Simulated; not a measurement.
Consider the redistribution: `O[SiH2][SnH2][SiH3]` + `B[CH](C)[GeH3]` → `[CH3][SnH2][SiH2]O` + `B[CH]([SiH3])[GeH3]`.

Computed with an electronic-structure code on PBE0-D4/def2-TZVP structures; ΔE is electronic, products minus reactants. CBS: MP2 limit from def2 TZ/QZ plus the TZ coupled-cluster correction, frozen cores. DFT in def2-TZVPP. B3LYP here is the variant with VWN-RPA as its local correlation; programs differ in this. def2 core potentials past Kr. For Ge, Sn outer-core shells are correlated without core-valence functions, which leaves a few kJ/mol of doubt a bond. Scalar relativity is left out up to krypton. One conformer a species, not always the lowest.

```tsv
level	ΔE (kJ/mol)	difference from CCSD(T)/CBS
PBE-D4	1.2	16.2
r2SCAN-D4	-6.9	8.1
PBE0-D4	-2.3	12.7
ωB97X-V	-11.5	3.5
B2PLYP	-11.8	3.2
PBE	2.5	17.5
r2SCAN	-6.7	8.3
B3LYP	-5.6	9.4
MP2/def2-TZVPP	-20.2	-5.2
CCSD/def2-TZVPP	-15.7	-0.7
CCSD(T)/def2-TZVPP	-15.8	-0.8
HF/def2-QZVPP	-18.4	-3.4
MP2/def2-QZVPP	-20.1	-5.1
HF/CBS(def2)	-18.5	-3.5
MP2/CBS(def2)	-19.5	-4.5
CCSD/CBS(def2)	-15.0	0.0
CCSD(T)/CBS	-15.0	0
```

Largest T1 diagnostic among the species: 0.013.

From PBE to PBE0 (25 % exact exchange), in def2-TZVPP and without D4, ΔE moves by −3.8 kJ/mol.

CCSD(T)/CBS has its own doubt, a few kJ/mol and more with outer-core shells, so smaller differences from it don't rank the levels.

Wall-clock times of runs on species here (12 to 13 atoms): PBE-D4/def2-TZVPP single point (4 runs), 2.8 to 3.5 s each; r2SCAN-D4/def2-TZVPP single point (4 runs), 4.4 to 7 s each; MP2/def2-QZVPP single point (4 runs), 24 to 38 s each; CCSD(T)/def2-TZVPP single point (4 runs), 3.1 to 4.6 min each. They ran on 4 threads of Arm Neoverse V1 or Intel Xeon Platinum 8488C. The hosts were shared, and the program was a development build.
